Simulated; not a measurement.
Consider the substitution at a C–C bond: `C=CCN[SiH3]` + `C=N` → `C=NCN[SiH3]` + `C=C`.

Computed with an electronic-structure code on PBE0-D4/def2-TZVP structures; ΔE is electronic, products minus reactants. CBS: MP2 limit from def2 TZ/QZ plus the TZ coupled-cluster correction, frozen cores. This one scheme is used for every species. DFT in def2-TZVPP. B3LYP here is the variant with VWN-RPA as its local correlation; programs differ in this. Each species was taken in one conformer, which may not be the lowest.

Problem. Is it downhill or uphill in electronic energy at CCSD(T)/CBS, and by how much? (An estimate is asked.)

Solution. Computed: Uphill: ΔE = +2.7 kcal/mol.

Problem. What do these levels give: PBE-D4, r2SCAN-D4, B3LYP-D4, ωB97X-V, ωB97M-V, PBE0, SCS-MP2/def2-TZVPP, CCSD/def2-TZVPP, CCSD(T)/def2-TZVPP, HF/def2-QZVPP, MP2/def2-QZVPP, MP2/CBS(def2)? (Estimate.)

Solution. Computed: PBE-D4 2.2, r2SCAN-D4 2.2, B3LYP-D4 2.1, ωB97X-V 2.3, ωB97M-V 2.5, PBE0 2.7, SCS-MP2/def2-TZVPP 2.5, CCSD/def2-TZVPP 2.7, CCSD(T)/def2-TZVPP 2.5, HF/def2-QZVPP 2.4, MP2/def2-QZVPP 2.7, MP2/CBS(def2) 2.8 kcal/mol.

Largest T1 diagnostic among the species: 0.012.

Wall-clock times of runs on species here (5 to 14 atoms): PBE-D4/def2-TZVPP single point (4 runs), 0.65 to 3.4 s each; CCSD(T)/def2-TZVPP single point (4 runs), 2.5 s to 5.4 min each. They ran on 2 to 4 threads of AMD EPYC 7R13 or Arm Neoverse V1 (where recorded). Some hosts were shared, so the times are rough. The program was a development build.
